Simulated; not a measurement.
Compare A (`OC1(O)BC1`) with its isomer B (`C=COBO`).

Program: an electronic-structure code. Geometries: PBE0-D4/def2-TZVP. ΔE: electronic, gas phase. CCSD(T)/CBS is the MP2 limit (def2-TZVPP, def2-QZVPP) plus CCSD(T) − MP2 in def2-TZVPP, frozen cores. Functionals use def2-TZVPP. B3LYP here is the variant with VWN-RPA as its local correlation; programs differ in this. One conformer a species, not always the lowest.

(1) Which isomer does CCSD(T)/CBS put lower? Give the gap. (Estimate.)

(2) Give E(B) − E(A) in kcal/mol with CCSD/def2-TZVPP, LDA (SPW92), CCSD(T)/def2-SVP, BLYP-D4, B3LYP-D4, B3LYP, ωB97M-V. (Best estimate.)

(3) Does the order hold for the free energy at 298.15 K (harmonic terms from PBE0-D4)? (Best estimate.)

Largest T1 diagnostic: 0.013.

## Answers

(1) The program gave: B, by 92.1 kcal/mol.

(2) The calculation gave: CCSD/def2-TZVPP -92.8, LDA (SPW92) -83.6, CCSD(T)/def2-SVP -95.5, BLYP-D4 -92.9, B3LYP-D4 -93.0, B3LYP -93.4, ωB97M-V -89.5. None reverses the order clearly.

(3) The calculation gave: Yes: G(B) − G(A) = -90.9 kcal/mol, for one conformer each.

At CCSD(T), def2-SVP lies −3.4 kcal/mol from the extrapolated value and def2-TZVPP −0.7 kcal/mol. Leaving LDA and LC-ωPBE aside and taking each functional with its dispersion term where it has one, the values, not all of them listed here, spread over 8.8 kcal/mol, from BHLYP-D4 to revPBE-D4. LDA lies +2.3 kcal/mol from PBE without D4.

Wall times of runs on species here (10 atoms): revPBE-D4/def2-TZVPP single point (2 runs), 2.5 to 2.6 s each; PBE0-D4/def2-TZVPP single point (2 runs), 3.2 s each; wB97M-V/def2-TZVPP single point (2 runs), 14 to 15 s each; CCSD(T)/def2-TZVPP single point (2 runs), 2.7 to 3 min each. They ran on 2 threads of Arm Neoverse V2. The hosts were shared, and the program was a development build.
